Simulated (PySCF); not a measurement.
Changes within a family of molecules, several properties at once.

PySCF, B3LYP/def2-SVPD, density fitting, gas phase; each molecule at its own PBE0-D3(BJ)/def2-SVP geometry, one conformer. Singlet excitations by full TDDFT with frozen cores, triplets by Tamm–Dancoff TDDFT and ionisation energies by ΔSCF, from the lowest of the holes tried. 

Torsions of the conformers computed, which needn't be the lowest (atom-mapped SMILES):
- `[CH3:1][C:2](=[O:3])[C:4]1=[CH:5][GeH2:6][CH:7]=[CH:8]1`: C1–C2–C4–C5 178°
- `[F:1][C:2]([F:3])([F:4])[C:5]1=[CH:6][GeH2:7][CH:8]=[CH:9]1`: F1–C2–C5–C6 1°
- `[OH:1][B:2]([OH:3])[C:4]1=[CH:5][GeH2:6][CH:7]=[CH:8]1`: O1–B2–C4–C5 2°, H–O1–B2–O3 0°, H–O3–B2–O1 0°
- `[GeH3:1][O:2][C:3]1=[CH:4][GeH2:5][CH:6]=[CH:7]1`: Ge1–O2–C3–C4 1°
- `[CH3:1]/[N:2]=[CH:3]/[C:4]1=[CH:5][GeH2:6][CH:7]=[CH:8]1`: N2–C3–C4–C5 0°
- `[SiH3:1][CH2:2][C:3]1=[CH:4][GeH2:5][CH:6]=[CH:7]1`: Si1–C2–C3–C4 98°

Reference: `ClC1=[CH][GeH2][CH]=C1`, with HOMO energy -6.77 eV, LUMO energy -1.92 eV, lowest singlet excitation 4.35 eV, lowest triplet excitation 2.76 eV, mean polarisability 90.2 au, dipole moment 1.52 D and vertical ionisation energy 8.78 eV.

Changes against it:

```
                     molecule  Δ HOMO energy (eV)  Δ LUMO energy (eV)  Δ lowest singlet excitation (eV)  Δ lowest triplet excitation (eV)  Δ mean polarisability (au)  Δ dipole moment (D)  Δ vertical ionisation energy (eV)
    OB(O)C1=[CH][GeH2][CH]=C1               +0.36               +0.20                             -0.17                             -0.14                        +7.8                +1.30                              -0.36
[GeH3][O]C1=[CH][GeH2][CH]=C1               +0.63               +0.62                             -0.09                             +0.09                       +20.6                -0.03                              -0.71
   C/N=C/C1=[CH][GeH2][CH]=C1               +0.32               -0.29                             -0.53                             -0.47                       +24.3                -0.21                              -0.47
  [SiH3]CC1=[CH][GeH2][CH]=C1               +0.40               +0.35                             -0.06                             -0.02                       +27.4                -0.78                              -0.52
```

Rows whose labels were lost:

```
row  Δ HOMO energy (eV)  Δ LUMO energy (eV)  Δ lowest singlet excitation (eV)  Δ lowest triplet excitation (eV)  Δ mean polarisability (au)  Δ dipole moment (D)  Δ vertical ionisation energy (eV)
  P               -0.40               -0.26                             +0.15                             +0.06                        -2.0                +0.97                              +0.48
  Q               -0.11               -0.53                             -0.93                             -0.31                       +12.8                +1.39                              +0.09
```

Problem. Which row belongs to which of `CC(=O)C1=[CH][GeH2][CH]=C1` and `FC(F)(F)C1=[CH][GeH2][CH]=C1`?

Solution. P = `FC(F)(F)C1=[CH][GeH2][CH]=C1` and Q = `CC(=O)C1=[CH][GeH2][CH]=C1`. P and Q are told apart most clearly by the mean polarisability (-2.0 against +12.8 au).

Problem. Which row has the smallest HOMO–LUMO gap and which the largest, and does the HOMO or the LUMO shift more there?

Solution. Smallest, counted from the reference: `C/N=C/C1=[CH][GeH2][CH]=C1`, -0.61 eV (HOMO +0.32, LUMO -0.29), the larger shift being that of neither alone. Largest: P, +0.14 eV (HOMO -0.40, LUMO -0.26), the larger shift being that of the HOMO.

Time and hardware: 7 timed runs behind this (TDDFT B3LYP/def2-SVPD; inputs of 11 to 17 atoms) took 2.4 to 4.4 min of wall time each (median 3.3 min), on one thread of various Arm Neoverse processors. The hosts were shared, so the times are rough.
